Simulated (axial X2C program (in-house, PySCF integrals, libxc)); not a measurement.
## TaAt: cheaper levels and CCSD(T), 2c

Computed with an in-house all-electron X2C program for linear molecules (integrals from PySCF). Two-component (2c) means X2C with spin–orbit coupling and atomic mean-field two-electron Coulomb and Gaunt terms. Basis: At dyall-cv3z [12s14p10d5f1g], Ta dyall-cv3z [13s14p9d7f4g] (cores contracted in-house); Gaussian nuclei, density fitting, unrestricted open shells. Masses: At 209.987 u, Ta 180.948 u.

State: Ω = 1 (⟨Sz⟩ = 1.98, ⟨Lz⟩ = -0.98 at HF); fragments At + Ta.

```csv
level,Re (Å),ωe (cm⁻¹)
PBE0,2.726,160.7
HF,2.830,146.3
MP2,2.750,160.5
CCSD,2.770,156.1
TPSSh,2.727,159.3
```

Correlated methods: 12 electrons correlated (number of frozen shells: At 5 s, 4 p, 3 d, 1 f; Ta 5 s, 4 p, 2 d, 1 f), 350 virtual spin orbitals or spinors in MP2, 128 natural virtuals in coupled cluster.

CCSD(T), same Hamiltonian and basis:

Re = 2.768 Å, ωe = 156.2 cm⁻¹, De = 1.64 eV; T1 = 0.024 (Lee–Taylor normalisation).

(1) Give the differences from CCSD(T) in the columns below.

One determinant describes the state; a PBE0 search over occupations chose it and may have missed a lower one. Dissociation energies refer to the lowest single-determinant-based atoms at the same level and basis. De is not given where an atomic determinant may have missed its ground term or J level, or where the truncated virtual space spoils (T). Density functionals use the spin component along the axis (collinear). Coupled cluster ran in a truncated set of natural virtual spinors; the MP2 energy of the rest was added. (T) has no such correction and the atoms are truncated less, which lowers De at CCSD(T) by a hundredth of an eV or more. Other states lie close and PBE0, whose exact exchange favours high spin, may order them wrongly; the determinant shown need not be the ground state. The nearest other 2c determinant of the search, Ω = 2, lies 0.16 eV up at the distance of the search. Without a current term, density functionals place determinants with orbital angular momentum somewhat too high. With several unpaired electrons one determinant need not be a pure state. The outer-core s and p shells of the metal are frozen in the correlated rows, which leaves out core–valence correlation; for alkali and alkaline-earth bonds that tends to lengthen them. Open-shell Ω = 0 determinants with evenly filled partner blocks cannot be reached by this program, so the Ω shown need not be the lowest component. Some points did not converge and are left out. The stretched end of a curve changes character and is left out. With the outer-core shells frozen, correlated bond lengths of heavy atoms tend to come out a few hundredths of an ångström too long.

## Answers

(1) 

```
level  ΔRe (Å)  Δωe (cm⁻¹)
 PBE0   -0.042         4.5
   HF    0.062        -9.9
  MP2   -0.018         4.3
 CCSD    0.002        -0.1
TPSSh   -0.041         3.1
```

Cost: 5 timed runs behind this (inputs of 2 atoms) took 38 s to 5.8 min of wall time each (median 48 s), on 2 threads of Arm Neoverse V1. The hosts were shared with other jobs.
